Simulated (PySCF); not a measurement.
The vertical singlet excitations below were computed for one of the candidates. Method: PySCF 2.14.0, density-fitted response routines, TDDFT PBE0/def2-SVPD, vertical, gas phase, core orbitals frozen in the response. Geometries: GFN2-xTB, one conformer each.

```
state  E (eV)       f     main configurations (H = HOMO, L = LUMO)
   S1    4.61  0.0008                                    H→L (98%)
   S2    5.23  0.0002        H-3→L (40%), H-1→L (39%), H-2→L (19%)
   S3    5.89  0.0015                     H-3→L (56%), H-1→L (35%)
   S4    5.95   0.127                     H-2→L (59%), H-1→L (19%)
   S5    6.34   0.014                                  H→L+1 (98%)
   S6    6.67  0.0073  H-2→L+1 (46%), H-1→L+1 (24%), H-2→L+3 (15%)
```

Triplets computed (Tamm–Dancoff): 3.84, 3.93 eV.

Orbital energies (eV): HOMO-3 -8.46, HOMO-2 -8.01, HOMO-1 -7.92, HOMO -7.65, LUMO -1.20, LUMO+1 -0.16, LUMO+2 0.68.

Problem. Which candidate is it? All have the formula C7H9N.
A. `N(=C)C=C(C=C)C=C`
B. `[H]/N=C(/C#C)[C@H](C)C=C`
C. `C1(C#N)=CCC[C@@H]1C`
D. `N#C[C@@H]1C[C@H]2C[C@@H]1C2`
E. `CC1=CC[C@H](C#N)C1`

Solution. B. Its S1 lies at 4.61 eV; the nearest of the others has S1 at 4.04 eV. S1 is HOMO→LUMO (98%). Löwdin shares by element: HOMO nitrogen 60%, carbon 22% or more, hydrogen 8% or more; LUMO carbon 56% or more, nitrogen 29%. At the same level the other candidates give, for their lowest levels:
- `N#C[C@@H]1C[C@H]2C[C@@H]1C2`: 7.71 eV (f 0.001); 8.05 eV (f 0.005); 8.10 eV (f 0.009); 8.45 eV (f 0.005); 8.52 eV (f 0.045); T1 6.41 eV; HOMO -8.92, LUMO 0.43 eV
- `C=CC(C=C)=CN=C`: 4.04 eV (f 0.034); 4.29 eV (f 0.596); 4.98 eV (f 0.040); 5.43 eV (f 0.152); 5.85 eV (f 0.019); T1 2.29 eV; HOMO -6.24, LUMO -1.77 eV
- `C[C@H]1CCC=C1C#N`: 5.86 eV (f 0.290); 6.32 eV (f 0.004); 6.83 eV (f 0.001); 6.89 eV (f 0.002); 7.25 eV (f 0.003); T1 3.56 eV; HOMO -7.55, LUMO -1.22 eV
- `CC1=CC[C@H](C#N)C1`: 6.34 eV (f 0.001); 6.93 eV (f 0.085); 6.98 eV (f 0.180); 7.30 eV (f 0.024); 7.40 eV (f 0.002); T1 4.35 eV; HOMO -7.21, LUMO 0.25 eV

Conformer computed: `[H]/[N:4]=[C:3](/[C:2]#[CH:1])[C@H:5]([CH3:6])[CH:7]=[CH2:8]`: C2–C3–C5–C6 -78°, C3–C5–C7–C8 99°.

Cost: 5 timed runs behind this (TDDFT PBE0/def2-SVPD; inputs of 17 atoms) needed 18 to 94 s of wall time each (median 50 s), on one thread of various AMD EPYC, Arm Neoverse and Intel Xeon processors. The hosts were shared with other jobs, which can slow a run.
